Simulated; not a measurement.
Bh V, configuration [Hg] 5f14 6p5 6d3 7d1 (not the ground configuration). All-electron calculation, scalar-relativistic Kohn-Sham, TASK exchange with Perdew-Wang LDA correlation, spin-polarised, spherical densities, finite nucleus; open shells are filled with parallel spins first (spin-orbit coupling, left out, can overturn this in heavy ions); meta-GGA in the generalised Kohn-Sham scheme; Fermi nuclear charge, rms radius 5.97 fm (estimated from 0.836 A^(1/3) + 0.57 fm). Program: a radial shooting solver on a logarithmic mesh with Libxc functionals.

X-ray form factor f0, the Fourier transform of the density (f0(0) = 103):

sin(theta)/lambda (1/angstrom),f0 (electrons)
0.05,101.925
0.1,99.170
0.15,95.516
0.2,91.350
0.25,86.833
0.3,82.172
0.4,73.277
0.5,65.600
0.6,59.178
0.8,49.295
1,42.198
1.25,35.757
1.5,30.790
2,22.936

Timing: the run behind this took 0.5 s of wall time on one thread (processor not recorded).
